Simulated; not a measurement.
Initial-state core-level shifts of neutral darmstadtium when its valence configuration changes from [Rn] 5f14 6d9 7s1. Calculated with a radial shooting solver on a logarithmic mesh with Libxc functionals: Dirac Kohn-Sham, PBEsol, spin-unpolarised, spherical densities, finite nucleus; open shells are shared between the two j in proportion to 2j + 1; Fermi nuclear charge, rms radius 6.05 fm (estimated from 0.836 A^(1/3) + 0.57 fm). Shifts are changes of the shell-averaged eigenvalues in eV (positive: less bound); the change of the density at the nucleus, which sets a Mossbauer isomer shift, is in e/bohr^3, on a base of 2.913e+07.

valence,2p,4p,4f,6p,density at nucleus
5f13.5 6d9.5 7s1,-4.004,-4.251,-4.295,-1.294,+395
5f14 6d9.5 7s0.5,+0.730,+0.720,+0.720,+0.646,-639
5f14 6d8 7s1 7p1,-3.848,-3.834,-3.834,-3.659,+210
5f14 6d9 7s0.5 7p0.5,-1.161,-1.168,-1.168,-1.178,-573
5f13.5 6d9 7s1.5,-4.813,-5.048,-5.092,-2.003,+1078
5f13 6d9 7s1 7p1,-12.122,-12.603,-12.691,-6.434,+1019
5f13.5 6d10 7s0.5,-3.235,-3.494,-3.538,-0.617,-257
5f14 6d9 7p1,-2.206,-2.220,-2.220,-2.234,-1181
5f12.5 6d9.5 7s1 7p1,-16.329,-17.058,-17.193,-7.802,+1430

Cost: 10 timed runs behind this took 0.28 to 0.3 s of wall time each (median 0.29 s), on one thread (processor not recorded).
